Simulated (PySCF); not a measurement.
PySCF input:

```python
from pyscf import gto, scf, dft

mol = gto.M(
    atom='''
    B     0.61577597    0.42487701    0.03058209
    N    -0.49557235   -0.32902578   -0.02413851
    H     1.77140185    0.01022503    0.04350638
    H    -1.38127524    0.16857038   -0.02744730
    ''',
    basis='def2-tzvpd',
    charge=-1,
    spin=1,
    verbose=4,
)

mf = scf.UHF(mol).density_fit(auxbasis='def2-universal-jkfit')
mf.conv_tol = 1e-9
mf.max_cycle = 100
mf.max_memory = 1500
mf.kernel()
if not mf.converged:
    mf = mf.newton()
    mf.kernel(mf.make_rdm1())
for _ in range(2):
    mo, _, stable, _ = mf.stability(return_status=True)
    if stable:
        break
    mf.kernel(mf.make_rdm1(mo, mf.mo_occ))
mf.analyze()
```

Which total energy does the run end on?

-80.26939 Eh (HF/def2-TZVPD).
